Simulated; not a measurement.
Isolated molecules relaxed with PBE0-D4/def2-TZVP; ΔE leaves out vibrations. CCSD(T)/CBS is the MP2 limit (def2-TZVPP, def2-QZVPP) plus CCSD(T) − MP2 in def2-TZVPP, frozen cores. This one scheme is used for every species. Functionals use def2-TZVPP. For Br outer-core shells are correlated without core-valence functions, which leaves a few kJ/mol of doubt a bond. Scalar relativity is left out up to krypton. Each species was taken in one conformer, which may not be the lowest. Close contacts that the SMILES don't draw, and that count in the energies: F···Al 2.06 Å in `[CH3][AlH][SiH2]CF`.

Consider the cleavage of the Si–Al bond: `[CH3][AlH][SiH2]CF` + HBr → `FC[SiH2]Br` + `[CH3][AlH2]`.

| level | ΔE (kJ/mol) |
| --- | --- |
| PBE-D4 | -53.0 |
| r2SCANh | -64.6 |
| CAM-B3LYP | -71.4 |
| CCSD/CBS(def2) | -72.9 |

What does CCSD(T)/CBS give? (Best estimate.)

The program gave: -67.4 kJ/mol. The listed levels differ from it by 14.4, 2.8, -4.0, -5.5 kJ/mol.

Largest T1 diagnostic among the species: 0.012.

In def2-TZVPP, CCSD(T) changes the Hartree–Fock value by +38.4 kJ/mol (the triples alone add +5.5 kJ/mol) and MP2 changes it by +26.1 kJ/mol. Leaving LDA and LC-ωPBE aside and taking each functional with its dispersion term where it has one, the values, not all of them listed here, spread over 23.3 kJ/mol, from BHLYP-D4 to PBE-D4. LDA lies +12.8 kJ/mol from PBE without D4. From BLYP to BHLYP (50 % exact exchange), in def2-TZVPP and without D4, ΔE moves by −12.6 kJ/mol.

CCSD(T)/CBS has its own doubt, a few kJ/mol and more with outer-core shells, so smaller differences from it don't rank the levels.

Wall-clock times of runs on species here (2 to 13 atoms): PBE-D4/def2-TZVPP single point (4 runs), 0.55 to 3.3 s each on 2 to 4 threads; LC-wPBE/def2-TZVPP single point (3 runs), 0.55 to 3.5 s each on 2 to 4 threads; MP2/def2-QZVPP single point (2 runs), 15 to 31 s each on 4 threads; CCSD(T)/def2-QZVPP single point (2 runs), 6.5 s to 6.2 min each on 2 threads. They ran on AMD EPYC 7R13 or Arm Neoverse V1 (where recorded). Some hosts were shared with other jobs. The program was a development build.
